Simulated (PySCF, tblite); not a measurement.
Species: C₆H₈ClFO₂.
Cartesian coordinates in Å at the GFN2-xTB level; atoms count from 1:
```
atom  x, y, z in Å
C1     2.2999    0.6269    0.9974
O2     0.8936    0.7837    1.0680
C3     0.1913    0.2451    0.0094
C4     0.1093    1.0316   -1.2393
O5    -0.3061    0.6517   -2.2915
Cl6    0.6665    2.6834   -1.0448
C7     0.1271   -1.2755   -0.1571
C8    -1.0621   -0.5715    0.3860
C9    -2.3744   -0.4580   -0.3329
F10   -1.2397   -0.6837    1.7326
H11    2.6874    1.0739    1.9096
H12    2.5837   -0.4291    0.9578
H13    2.7189    1.1438    0.1296
H14    0.7177   -1.8549    0.5358
H15    0.0819   -1.6523   -1.1669
H16   -2.9507   -1.3658   -0.1618
H17   -2.2155   -0.3312   -1.3985
H18   -2.9375    0.3883    0.0550
```

The calculation used PBE0/pcSseg-1 in PySCF (dipole) on a GFN2-xTB geometry, gas phase.

Take the most abundant isotopes and a rigid rotor. The values belong to one conformer with, in the numbering `[CH3:1][O:2][C@@:3]1([C:4](=[O:5])[Cl:6])[CH2:7][C@@:8]1([CH3:9])[F:10]`, C1–O2–C3–C4 -81°, O2–C3–C4–O5 170°.

**Question.** Give the principal moments of inertia and the rotational constants in MHz.

**Answer.** Ia = 325.55, Ib = 516.21, Ic = 680.66 u·Å²; 505379 MHz·u·Å²/I gives A = 1552, B = 979.0, C = 742.5 MHz.

**Question.** Classify the top.

**Answer.** An asymmetric top. Ray's parameter κ = (2B − A − C)/(A − C) = -0.416; −1 is the prolate and +1 the oblate limit.

**Question.** Is it planar, by Δ = Ic − Ia − Ib?

**Answer.** Not planar: Δ = Ic − Ia − Ib = -161.10 u·Å². For a rigid frame Δ = −2 Σ m c², so Σ m c² = 80.55 u·Å² lies off the ab plane: 12.39 from hydrogen and 68.16 from heavier atoms. The atom farthest from that plane is 2.06 Å away.

**Question.** Give the other two planar moments, Paa and Pbb, and the rms extents of the mass along the axes.

**Answer.** Paa = Σ m a² = (Ib + Ic − Ia)/2 = 435.66 and Pbb = Σ m b² = (Ia + Ic − Ib)/2 = 245.00 u·Å². With the mass M = 166.02 u, the rms extents √(P/M) along a, b and c are 1.62, 1.21, 0.70 Å.

**Question.** Where do the levels up to J = 3 lie, in K?

**Answer.** Above 0(0,0), as E/k:
J = 1: 1(0,1) 0.083, 1(1,1) 0.110, 1(1,0) 0.121
J = 2: 2(0,2) 0.245, 2(1,2) 0.264, 2(1,1) 0.298, 2(2,1) 0.381, 2(2,0) 0.383
J = 3: 3(0,3) 0.482, 3(1,3) 0.493, 3(1,2) 0.561, 3(2,2) 0.628, 3(2,1) 0.642, 3(3,1) 0.796, 3(3,0) 0.797

**Question.** Which lines would a microwave search look for?

**Answer.** The dipole components are |μa| = 1.05 D, |μb| = 1.07 D, |μc| = 1.70 D. The squared components, which scale the intensities, stand as 0.38 : 0.40 : 1.00 (a : b : c). Some lines, for components of 0.1 D or more:

```tsv
type	branch	J(Ka,Kc)	MHz	lower level (cm⁻¹)
c	Q	1(1,1) ← 1(0,1)	573	0.057
b	Q	3(1,2) ← 3(0,3)	1634	0.335
b	Q	3(2,1) ← 3(1,2)	1684	0.390
b	Q	2(2,0) ← 2(1,1)	1779	0.207
b	Q	3(2,2) ← 3(1,3)	2818	0.343
a	R	2(1,2) ← 1(1,1)	3206	0.077
c	Q	3(3,1) ← 3(2,1)	3216	0.446
b	Q	3(3,0) ← 3(2,1)	3225	0.446
a	R	2(0,2) ← 1(0,1)	3384	0.057
b	Q	3(3,1) ← 3(2,2)	3492	0.437
a	R	2(1,1) ← 1(1,0)	3680	0.084
a	R	3(1,3) ← 2(1,2)	4776	0.184
a	R	3(2,1) ← 2(2,0)	5381	0.267
a	R	3(1,2) ← 2(1,1)	5476	0.207
c	R	3(2,1) ← 2(1,1)	7160	0.207
b	R	3(2,1) ← 2(1,2)	7870	0.184
b	R	3(3,1) ← 2(2,0)	8597	0.267
c	R	3(3,1) ← 2(2,1)	8656	0.265
```

**Question.** Estimate the classical rotational partition function at 25 K, 50 K and 298.15 K.

**Answer.** Point group C1, symmetry number σ = 1; q = (√π/σ)·√((kT/h)³/(ABC)), k/h = 20836.6 MHz/K: 19800 at 25 K, 56100 at 50 K, 817000 at 298.15 K.

Its GFN2-xTB frequencies are all real (lowest 51 cm⁻¹). Zero-point vibration and centrifugal distortion are left out. A rigid rotor knows nothing of internal rotation, which can split or shift real lines. Quadrupole hyperfine structure (35Cl) is left out.

Hardware: one thread of an Arm Neoverse V1, shared host with 64 logical CPUs at a one-minute load of 20. Cost: 41 s wall, 1.0 GiB resident at most. This is the PBE0/pcSseg-1 job that gave the dipole, with the shieldings it also computed.
